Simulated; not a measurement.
AlFH5NSi, SMILES `[F][AlH][NH][SiH3]`. The species carries charge 0 and has multiplicity 1.

Cartesian coordinates in Å:
```
F -1.4037 -2.6111 -1.1271
Al -1.1977 -1.0151 -0.7637
N 0.3056 -0.5599 0.0545
Si 0.8113 1.0085 0.5713
H -2.3096 0.0215 -1.1441
H 0.9582 -1.3083 0.2520
H 1.0296 1.0723 2.0428
H -0.2712 1.9566 0.1997
H 2.0776 1.4355 -0.0855
```

(1) What are the harmonic wavenumbers in cm⁻¹ at PBE0-D4/def2-TZVP (finite differences of forces, unscaled)? (Estimate.)

(2) Is this a minimum?

(3) Give the ideal-gas thermochemistry at 298.15 K and 1 bar (rigid rotor, harmonic oscillator; point group Cs, symmetry number 1).

(4) And at 400, 500, 600, 800 and 1000 K?

Results:

(1) The calculation gave: 82, 115, 130, 234, 471, 506, 593, 652, 716, 777, 841, 937, 940, 958, 988, 1134, 2001, 2204, 2212, 2229, 3587.

(2) Yes, all 21 modes are real.

(3) Zero-point energy 133.4 kJ/mol; H(298) − E = 153.5 kJ/mol; entropy 338.3 J/(mol·K), of which translation 165.4, rotation 109.2, vibration 63.7; G(298) − E = 52.7 kJ/mol. Modes under 100 cm⁻¹ are hindered rotations or soft bends, so the harmonic entropy is rough.

(4) 
| T (K) | H − E (kJ/mol) | S (J/mol/K) | G − E (kJ/mol) |
| --- | --- | --- | --- |
| 400 | 164.8 | 370.8 | 16.5 |
| 500 | 177.6 | 399.2 | -22.0 |
| 600 | 191.6 | 424.7 | -63.2 |
| 800 | 222.4 | 468.9 | -152.7 |
| 1000 | 255.9 | 506.2 | -250.3 |

Wall times of runs on this molecule (9 atoms): PBE0-D4/def2-TZVP relaxation, 36 s; PBE0-D4/def2-TZVP vibrational analysis, 2.1 min. They ran on 2 threads of Arm Neoverse V1. The hosts were shared, and the program was a development build.
